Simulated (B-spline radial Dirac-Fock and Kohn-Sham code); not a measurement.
Model: Dirac-Fock ΔSCF + Breit + QED. Program: a radial finite-basis atomic code. Free atoms and ions in their tabulated ground configurations, energies from the vacuum level.

Question: Order these levels by binding energy, lowest first.
A. Ir⁴⁺ 4p3/2
B. Au⁷⁺ 4p3/2
C. Cm 4d5/2
D. Gd⁷⁺ 3d3/2
E. Cs⁶⁺ 3p3/2
F. W⁶⁺ 4s

Answer: A (561.2 eV), B (673.0 eV), F (690.2 eV), C (879.5 eV), E (1085.4 eV), D (1335.8 eV).

Question: Order these levels by binding energy, lowest first.
A. Nd²⁺ 5s
B. As²⁺ 3d3/2
C. Ho 5s
D. Po 5d5/2
E. Ac⁺ 6p1/2
F. Sn 4d5/2

Answer: F (31.22 eV), E (36.69 eV), D (37.68 eV), C (58.59 eV), A (61.83 eV), B (72.55 eV).

Question: Order these levels by binding energy, lowest first.
A. Pr 4f
B. Sb 5p
C. Bk 7s
D. Pb 6p
E. Am 5f
F. Mo 5s

Answer: A (4.30 eV), E (4.81 eV), C (5.13 eV), F (5.61 eV), D (6.16 eV), B (7.62 eV).

Question: Order these levels by binding energy, lowest first.
A. Hg 5p1/2
B. Re⁺ 5p3/2
C. La⁺ 4d3/2
D. Rh²⁺ 4p3/2
E. Re²⁺ 4f7/2
F. Sn²⁺ 4p1/2

Answer: B (59.39 eV), E (66.48 eV), D (80.70 eV), A (91.42 eV), C (118.9 eV), F (129.1 eV).

Question: Order these levels by binding energy, lowest first.
A. Fm⁶⁺ 4f7/2
B. Sm⁺ 3d5/2
C. Ru²⁺ 3p3/2
D. Po⁺ 4s
E. Pd³⁺ 3p1/2
F. Au⁵⁺ 4p1/2

Answer: C (494.9 eV), E (614.6 eV), A (674.4 eV), F (731.0 eV), D (1012.2 eV), B (1090.9 eV).

Values without a named source are computed, but for edge energies of neutral atoms, which are taken from tables.
